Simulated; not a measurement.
The numbers below are computed, except where a source is named.
Ionisation ladder of silver, from Ag44+ to Ag46+. Each ion is in the ground configuration listed by NIST, and IE = E(next ion) - E(this ion), with E = 0 for the bare nucleus. Code: a radial shooting solver on a logarithmic mesh with Libxc functionals. Model: Dirac Kohn-Sham, relativistic LDA (MacDonald-Vosko exchange, VWN5 correlation), spin-unpolarised, spherical densities, finite nucleus; Fermi nuclear charge, rms radius 4.5454 fm.

species  configuration  E (hartree)  IE, Delta-SCF (eV)  -e(HOMO) (eV)   HOMO  <r> HOMO (bohr)  IE, NIST (eV)    kind  error (eV)
Ag44+         [He] 2s1  -2505.87042              7249.2         7169.1  2s1/2            0.126         7271.3  theory       -22.1
Ag45+             [He]  -2239.46574               30103          29714  1s1/2           0.0310        30097.3  theory        +6.0
Ag46+              1s1  -1133.19117               30836          30487  1s1/2           0.0308        30965.8  theory      -130.1

Reference values: NIST Atomic Spectra Database (exp. = measured, semi-emp. = semi-empirical, theory = theoretical value adopted there). The ionisation energy per charge of the ion left behind rises most, in proportion, at Ag45+ ([He]), from 161.09 to 654.42 eV. Spin polarisation and multiplet splitting are left out, so open shells lie too high by an amount that depends on their filling.

Beside tabulated values, note that spin-unpolarised runs miss the spin-polarisation part of the exchange energy of open shells.

Cost: 3 timed runs behind this needed 0.02 to 0.03 s of wall time each, on one thread (processor not recorded).
